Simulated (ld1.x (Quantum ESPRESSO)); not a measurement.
# PBE RRKJ dataset for Hf (Z = 72), fully relativistic all-electron reference.

Input for ld1.x (Quantum ESPRESSO) 7.5:

```
&input
   title='Hf', zed=72., rel=2, dft='PBE', iswitch=3,
   config='[Xe] 4f14 5d2 6s2 6p0', rel_dist='average',
   nld=7, rlderiv=3.30, eminld=-3.0, emaxld=5.0, deld=0.02
 /
 &inputp
   pseudotype=2, tm=.false., lloc=2,
   nlcc=.true., new_core_ps=.true., rcore=0.85,
   file_pseudopw='Hf.UPF', file_wfcaegen='ae.wfc', file_wfcncgen='nc.wfc', file_beta='beta', file_chi='chi'
 /
4
6S  1  0   2.00   0.00  2.15  2.15  0.0
6P  2  1   0.00   0.00  2.90  2.90  0.0
4F  4  3  14.00   0.00  1.00  1.00  0.0
5D  3  2   2.00   0.00  3.05  3.05  0.0
 &test
   configts(1)='4f14 5d2 6s2 6p0'
 /
```

Command:

```bash
ld1.x < Hf.in > Hf.out
```

The program printed (shortened: banner, matrices, multipoles, cross overlaps and the repeated all-electron block are left out):

```
[... start of the log left out ...]

     --------------------- Generating NC pseudopotential ---------------------

      Generating local pot.: lloc=2, j= 1.50, matching radius rcloc =   3.0500

      Generating local pot.: lloc=2, j= 2.50, matching radius rcloc =   3.0500

      Computing core charge for nlcc:

       r > 0.86 : true rho core
      Core charge pseudized with two Bessel functions
      Integrated core pseudo-charge :  21.46

     Fully relativistic calculation: |psi|^2

     Wfc 6S LC norm =  0.99996083 SC norm =  0.00003728 missing  0.00000189

     Wfc 6P LC norm =  0.99998062 SC norm =  0.00001919 missing  0.00000019

     Wfc 6P LC norm =  0.99998410 SC norm =  0.00001333 missing  0.00000258

     Wfc 4F LC norm =  0.99915611 SC norm =  0.00084389 missing  0.00000000

     Wfc 4F LC norm =  0.99917705 SC norm =  0.00082294 missing  0.00000001
     Message from routine compute phi:
     negative determinant

      ld=   0.695416 f2ae  0.654731 faenor  0.119780
           0        1272        1271   99.318700937059646

 %%%%%%%%%%%%%%%%%%%%%%%%%%%%%%%%%%%%%%%%%%%%%%%%%%%%%%%%%%%%%%%%%%%%%%%%%%%%%%
     Error in routine compute_chi (1):
     n is too large
 %%%%%%%%%%%%%%%%%%%%%%%%%%%%%%%%%%%%%%%%%%%%%%%%%%%%%%%%%%%%%%%%%%%%%%%%%%%%%%

     stopping ...
```

The run stopped because the Bessel-function wave could not be built (negative determinant in compute_phi), and the routine for χ then failed on it.

The run took about 0.2 s on one core of a shared server CPU.
